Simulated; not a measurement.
Input (RI-MP2/def2-QZVPP): A basis named .json is the Basis Set Exchange file of that set.

Input:
```yaml
crystal:
  periodic: [false, false, false]
  atoms:
    - {symbol: K, position_ang: [-0.70539967, -0.28145487, -0.57490998]}
    - {symbol: O, position_ang: [1.48097262, 0.48588858, 1.20201230]}
    - {symbol: H, position_ang: [1.55481278, 1.46053390, 1.30719115]}
basis:
  gaussian:
    orbitals: def2-QZVPP.json
    fitting: {mean_field: def2-universal-jkfit, correlation: def2-QZVPP-RIFIT.json}
magnetization: {spin_polarized: true, initial_magnetization: 2}
correlation: {method: mp2, electrons: outside_noble_gas}
```

Output:

```
WARN dft: RAYON_NUM_THREADS=1 ignored (pool sized by the plan → 1); use --threads N
Functional definition: HF
integrals: 0.07 GiB planned
255 factors; integrals over basis functions are off by at most 1.3e0 eV
396 factors; integrals over basis functions are off by at most 6.6e-1 eV
mean field: 0.28 GiB planned
mean field evaluation 1: about -18355.7805 eV, gradient 1.2e1 eV
mean field evaluation 2: about -18356.4458 eV, gradient 4.6e0 eV
mean field evaluation 4: about -18356.6108 eV, gradient 5.4e-1 eV
mean field evaluation 8: about -18356.6254 eV, gradient 2.3e-6 eV
mean field evaluation 16: about -18354.3214 eV, gradient 7.0e0 eV
mean field evaluation 32: about -18356.1113 eV, gradient 2.0e0 eV
mean field evaluation 64: about -18356.5764 eV, gradient 1.8e-1 eV
mean field evaluation 96: about -18355.1904 eV, gradient 1.5e0 eV
mean field evaluation 128: about -18356.6254 eV, gradient 1.2e-5 eV
mean field -18356.62542451 eV, -674.5935417832 hartree, gradient 2.3e-6 eV, S^2 2.007155; 15 other end points of the search recorded, 0 dependent functions left out
10 core orbitals not correlated, not the lowest: weight in the atoms' cores, before any rotation towards them, 0.998 or more for the frozen orbitals, at most 0.001 for the correlated occupied ones
reference -18356.62542451 eV, -674.5935417832 hartree; 5, 3 occupied and 142, 144 virtual orbitals, 396 factors
second order -5.94040392 eV of doubles, -0.00000000 eV of singles
Total energy: -18362.56582843 eV, -674.8118476007 hartree
```
